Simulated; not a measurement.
Computed with an electronic-structure code on PBE0-D4/def2-TZVP structures; ΔE is electronic, products minus reactants. CCSD(T)/CBS adds triple-zeta CCSD(T) − MP2 to the extrapolated MP2 energy (def2 sets, frozen cores). This one scheme is used for every species. DFT in def2-TZVPP. B3LYP here is the variant with VWN-RPA as its local correlation; programs differ in this. Each species was taken in one conformer, which may not be the lowest.

Consider the cleavage of the Si–Si bond: `F[SiH](F)[Si](Cl)(Cl)Cl` + `CC(C)N` → `CC(C)N[Si](Cl)(Cl)Cl` + `F[SiH2]F`.

CCSD(T)/CBS gives -96.0 kJ/mol.

(1) Another level gave -89.0 kJ/mol. Which?
A. r2SCAN0-D4/def2-TZVPP
B. B3LYP-D4/def2-TZVPP
C. PBE-D4/def2-TZVPP
D. LDA (SPW92)/def2-TZVPP

(2) What do rigid-rotor, harmonic-oscillator terms from PBE0-D4/def2-TZVP frequencies (298.15 K, 1 bar) make of the CCSD(T)/CBS value? (An estimate is asked.)

Largest T1 diagnostic among the species: 0.012.

Answers

(1) B. B3LYP-D4 -89.0, r2SCAN0-D4 -93.4, PBE-D4 -70.5, LDA (SPW92) -80.4 kJ/mol.

(2) The program gave: ΔZPE = -6.7 kJ/mol, ΔH = -103.3 kJ/mol, ΔS = -7 J/(mol·K), ΔG = -101.3 kJ/mol. Modes under 50 cm⁻¹ make the entropy rough.

The D4 term adds −6.1 kJ/mol with B3LYP and −4.0 kJ/mol with PBE0; it sums over pairs of atoms, weighted by their polarisabilities, and B3LYP, whose exchange is more repulsive, gets the larger term. Leaving LDA and LC-ωPBE aside and taking each functional with its dispersion term where it has one, the values, not all of them listed here, spread over 28.2 kJ/mol, from ωB97M-V to PBE-D4. LDA lies −14.2 kJ/mol from PBE without D4. From BLYP to BHLYP (50 % exact exchange), in def2-TZVPP and without D4, ΔE moves by −21.9 kJ/mol.

CCSD(T)/CBS has its own doubt, a few kJ/mol and more with outer-core shells, so smaller differences from it don't rank the levels.

Wall times of runs on species here (5 to 16 atoms): LC-wPBE/def2-TZVPP single point (4 runs), 0.55 to 6 s each on 2 to 4 threads, plus one NVIDIA H100 GPU for 2 of the runs; PBE0-D4/def2-TZVP vibrational analysis (4 runs), 4.1 s to 2.8 min each on 2 to 4 threads, plus one NVIDIA H100 GPU for 2 of the runs. They ran on AMD EPYC 7R13 or Arm Neoverse V2. The hosts and some GPUs were shared with other jobs. The program was a development build.
